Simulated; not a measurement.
The neodymium ion Nd4+, configuration [Xe] 4f2 (the NIST ground configuration). All-electron calculation, Dirac Kohn-Sham, PBEsol, spin-unpolarised, spherical densities, finite nucleus; open shells are shared between the two j in proportion to 2j + 1; Fermi nuclear charge, rms radius 4.9123 fm. Program: a radial shooting solver on a logarithmic mesh with Libxc functionals.

Normalised radial functions P(r) = r R(r) (large component), r in bohr:

r	4f7/2
0.002521	0.0000
0.002911	0.0000
0.003336	0.0000
0.003821	0.0000
0.004378	0.0000
0.005056	0.0000
0.005793	0.0000
0.006637	0.0000
0.007665	0.0000
0.008781	0.0000
0.01006	0.0000
0.01153	0.0000
0.01331	0.0001
0.01525	0.0001
0.01747	0.0002
0.02018	0.0003
0.02312	0.0004
0.02649	0.0007
0.03035	0.0011
0.03505	0.0019
0.04015	0.0030
0.046	0.0048
0.05312	0.0078
0.06086	0.0122
0.06973	0.0188
0.07989	0.0285
0.09226	0.0436
0.1057	0.0641
0.1211	0.0926
0.1399	0.1338
0.1602	0.1853
0.1836	0.2511
0.2103	0.3320
0.2429	0.4338
0.2783	0.5426
0.3188	0.6589
0.3682	0.7822
0.4218	0.8893
0.4833	0.9767
0.5537	1.0345
0.6395	1.0557
0.7326	1.0358
0.8394	0.9794
0.9694	0.8869
1.111	0.7778
1.272	0.6569
1.458	0.5325
1.684	0.4055
1.929	0.2968
2.21	0.2043
2.552	0.1274
2.924	0.0752
3.35	0.0405
3.838	0.0195
4.432	0.0078
5.078	0.0028

4f7/2: eigenvalue -49.566 eV, 0 radial nodes, <r> = 0.904 bohr, 90 % of the charge inside 1.50 bohr.

Timing: the run behind this took 0.15 s of wall time on one thread (processor not recorded).
